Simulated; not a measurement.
Task: Coulomb parameter of the 4f shell of the holmium ion Ho+ in the model configuration [Xe] 4f10 6s1 6p1, as a second difference U = [E(n + 0.5) + E(n - 0.5) - 2 E(n)] / (0.5)^2 with all orbitals relaxed. "Bare": the charge of the atom changes with n. "Screened": the 6p shell takes up the change at fixed total charge, which measures U(4f,4f) + U(6p,6p) - 2 U(4f,6p). All-electron calculation, Dirac Kohn-Sham, PBE, spin-unpolarised, spherical densities, point nucleus; open shells are shared between the two j in proportion to 2j + 1. Program: a radial shooting solver on a logarithmic mesh with Libxc functionals. Estimate both.

Result: U(bare) = 16.740 eV, U(screened by 6p) = 9.064 eV, against the Slater integral F0(4f,4f) = 31.969 eV with frozen orbitals.

Run times: 5 timed runs behind this took 0.33 to 0.36 s of wall time each (median 0.33 s), on one thread (processor not recorded).
